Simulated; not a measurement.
The nobelium ion No80+, configuration [Ar] 3d2 4s2 (not the ground configuration). Method: scalar-relativistic Kohn-Sham, r2SCAN, spin-polarised, spherical densities, finite nucleus; open shells are filled with parallel spins first (spin-orbit coupling, left out, can overturn this in heavy ions); meta-GGA in the generalised Kohn-Sham scheme; Fermi nuclear charge, rms radius 5.9 fm (estimated from 0.836 A^(1/3) + 0.57 fm); computed with a radial shooting solver on a logarithmic mesh with Libxc functionals.

Unscreened Slater integrals over Kohn-Sham orbitals (hartree). They are taken over the spin-up orbitals. Empty in this configuration: 4p.

integral     value
F0(4s,4s)   3.8527
F0(4s,3d)   4.7758
G2(4s,3d)  0.49028
F0(4s,3p)   4.6868
G1(4s,3p)  0.50900
F0(4s,3s)   4.7215
G0(4s,3s)  0.39001
F0(4s,4p)   3.7602
G1(4s,4p)   2.4817
F0(3d,3d)   8.0028
F2(3d,3d)   4.1427
F4(3d,3d)   2.6818
F0(3d,3p)   7.4727
F2(3d,3p)   3.5813
G1(3d,3p)   3.8169
G3(3d,3p)   2.5614
F0(3d,3s)   7.6323
G2(3d,3s)   3.2330
F0(3d,4p)   4.6234
F2(3d,4p)   1.4090
G1(3d,4p)  0.44840
G3(3d,4p)  0.46332
F0(3p,3p)   7.1827
F2(3p,3p)   3.5583
F0(3p,3s)   7.2972
G1(3p,3s)   4.7412
F0(3p,4p)   4.5417
F2(3p,4p)   1.4997
G0(3p,4p)  0.41735
G2(3p,4p)  0.49568
F0(3s,3s)   7.4363
F0(3s,4p)   4.5696
G1(3s,4p)  0.47101
F0(4p,4p)   3.6793
F2(4p,4p)   1.8843

Derived for the open shells (J is the average intra-shell exchange parameter used in DFT+U). 3d: Racah B = F2/49 - 5 F4/441 = 0.05414 hartree, C = 35 F4/441 = 0.2128 hartree, C/B = 3.93, F4/F2 = 0.647, J = (F2 + F4)/14 = 0.4875 hartree.

Time and hardware: the run behind this took 0.15 s on one thread (processor not recorded).
